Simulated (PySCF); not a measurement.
**The 7-electron isoelectronic series, spin-free X2C**

All values are computed (PySCF 2.14, energy differences of UHF-based or UKS calculations, no spin-orbit coupling). Each ion has its own even-tempered basis scaled to its charge (18s13p5d5f4g for the first); frozen: nothing. Ionisation energies in eV, correlation energies of the ion in mhartree.

| ion | configuration | UHF | LDA | PBE | PBE0 | r2SCAN | MP2 (all electrons) | E_corr MP2 | NIST (with spin-orbit, Breit and QED) |
| --- | --- | --- | --- | --- | --- | --- | --- | --- | --- |
| Pu⁸⁷⁺ | [He] 2s2 2p3 (4S) | 29236.8 | 29224.5 | 29228.6 | 29231.0 | 29237.8 | 29237.4 | -307.5 | 27840 ± 250 (t) |
| Am⁸⁸⁺ | [He] 2s2 2p3 (4S) | 29942.9 | 29930.5 | 29934.7 | 29937.1 | 29944.0 | 29943.6 | -310.8 | 28500 ± 300 (t) |
| Cm⁸⁹⁺ | [He] 2s2 2p3 (4S) | 30659.5 | 30646.9 | 30651.2 | 30653.6 | 30660.6 | 30660.2 | -314.2 | 29100 ± 300 (t) |
| Bk⁹⁰⁺ | [He] 2s2 2p3 (4S) | 31386.5 | 31373.7 | 31378.1 | 31380.5 | 31387.6 | 31387.2 | -317.7 | 29800 ± 300 (t) |
| Cf⁹¹⁺ | [He] 2s2 2p3 (4S) | 32124.0 | 32111.1 | 32115.6 | 32118.0 | 32125.3 | 32124.8 | -321.4 | 30500 ± 300 (t) |
| Es⁹²⁺ | [He] 2s2 2p3 (4S) | 32872.3 | 32859.2 | 32863.8 | 32866.2 | 32873.6 | 32873.1 | -325.4 | 31100 ± 400 (t) |
| Fm⁹³⁺ | [He] 2s2 2p3 (4S) | 33631.4 | 33618.2 | 33622.9 | 33625.3 | 33632.8 | 33632.2 | -329.4 | 31800 ± 400 (t) |
| Md⁹⁴⁺ | [He] 2s2 2p3 (4S) | 34401.4 | 34388.0 | 34392.8 | 34395.3 | 34402.9 | 34402.3 | -333.6 | 32500 ± 400 (t) |
| No⁹⁵⁺ | [He] 2s2 2p3 (4S) | 35182.5 | 35168.9 | 35173.8 | 35176.3 | 35184.0 | 35183.3 | -338.0 | 33200 ± 400 (t) |
| Lr⁹⁶⁺ | [He] 2s2 2p3 (4S) | 35974.7 | 35961.0 | 35966.0 | 35968.5 | 35976.3 | 35975.6 | -342.7 | 33900 ± 400 (t) |

Each ion has its own basis, so a series isn't perfectly smooth.

NIST values marked (s) are semi-empirical, (t) theoretical. Open shells are high-spin determinants of the terms that Hund's rules give; for the heavier ions, far from LS coupling, these are not the ground levels.

Spin-orbit coupling of the open shells is absent from the calculated values and included in NIST's; it grows fast with Z.

At high Z the X2C-1e correlation energies are inflated by the missing two-electron picture change in the 1s pairs.
